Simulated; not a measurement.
Kr3+, 33 electrons, occupied as [Ar] 3d10 4s2 4p3. All-electron calculation, scalar-relativistic Kohn-Sham, PBE, spin-polarised, spherical densities, finite nucleus; open shells are filled with parallel spins first; Fermi nuclear charge, rms radius 4.1884 fm. Program: a radial shooting solver on a logarithmic mesh with Libxc functionals.

Unscreened Slater integrals over Kohn-Sham orbitals (eV). They are taken over the spin-up orbitals. Empty in this configuration: 4d.

integral,value
"F0(4p,4p)",14.805
"F2(4p,4p)",7.8862
"F0(4p,4s)",15.658
"G1(4p,4s)",10.613
"F0(4p,3d)",19.073
"F2(4p,3d)",4.2426
"G1(4p,3d)",1.4419
"G3(4p,3d)",1.3444
"F0(4p,3p)",19.119
"F2(4p,3p)",4.1169
"G0(4p,3p)",1.0458
"G2(4p,3p)",1.2225
"F0(4p,4d)",12.253
"F2(4p,4d)",5.9614
"G1(4p,4d)",7.1922
"G3(4p,4d)",4.4118
"F0(4s,4s)",16.713
"F0(4s,3d)",21.182
"G2(4s,3d)",1.8661
"F0(4s,3p)",21.245
"G1(4s,3p)",1.5375
"F0(4s,4d)",12.684
"G2(4s,4d)",4.8781
"F0(3d,3d)",44.956
"F2(3d,3d)",21.616
"F4(3d,3d)",13.618
"F0(3d,3p)",44.969
"F2(3d,3p)",21.623
"G1(3d,3p)",26.008
"G3(3d,3p)",16.190
"F0(3d,4d)",14.388
"F2(3d,4d)",2.3391
"F4(3d,4d)",0.98445
"G0(3d,4d)",0.83860
"G2(3d,4d)",0.88089
"G4(3d,4d)",0.64652
"F0(3p,3p)",45.452
"F2(3p,3p)",22.810
"F0(3p,4d)",14.379
"F2(3p,4d)",2.1825
"G1(3p,4d)",0.64117
"G3(3p,4d)",0.55190
"F0(4d,4d)",10.756
"F2(4d,4d)",5.5780
"F4(4d,4d)",3.6863

Derived for the open shells (J is the average intra-shell exchange parameter used in DFT+U). 4p: J = F2/5 = 1.577 eV.

Run time: the calculation behind this took 0.2 s of wall time on one thread (processor not recorded).
